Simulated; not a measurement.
The numbers below are computed, except where a source is named.
Task: The mean radii <r> (bohr) of the occupied orbitals of an atom or ion are listed with their occupations. Code: a radial shooting solver on a logarithmic mesh with Libxc functionals. Model: scalar-relativistic Kohn-Sham, LDA (Slater exchange, Perdew-Wang correlation), spin-polarised, spherical densities, finite nucleus; Fermi nuclear charge, rms radius of each element as measured or else 0.836 A^(1/3) + 0.57 fm.

orbital  occ.      <r>
1s up       1  0.01106
1s down     1  0.01106
2s up       1  0.04638
2s down     1  0.04638
2p up       3  0.04521
2p down     3  0.04521
3s up       1   0.1203
3s down     1   0.1203
3p up       3   0.1279
3p down     3   0.1279
3d up       5   0.1173
3d down     5   0.1173
4s up       1   0.2574
4s down     1   0.2574
4p up       3   0.2837
4p down     3   0.2837
4d up       5   0.2929
4d down     5   0.2928
4f up       7   0.2806
4f down     7   0.2806
5s up       1   0.5149
5s down     1   0.5148
5p up       3   0.5886
5p down     3   0.5885
5d up       5   0.6727
5d down     5   0.6724
6s up       1    1.098
6s down     1    1.095
6p up       3    1.372
6p down     3    1.364
5f up       7   0.8778
5f down     6   0.8746
6d up       2    1.960
7s up       1    2.531

Name the element and its charge. Open shells, if any, are filled with parallel spins first.

Result: Z = 105, dubnium, charge +3: Db3+ in [Rn] 5f13 6d2 7s1. The 1s radius gives Z: for a bare nucleus <r> = (2 gamma + 1)/(2Z) with gamma = sqrt(1 - (Z/c)^2), 0.01088 bohr for Z = 105, and screening makes it slightly larger (0.01106 here). The occupations add up to 102, and the charge is Z minus that.

The calculation behind this took 0.38 s of wall time on one thread (processor not recorded).
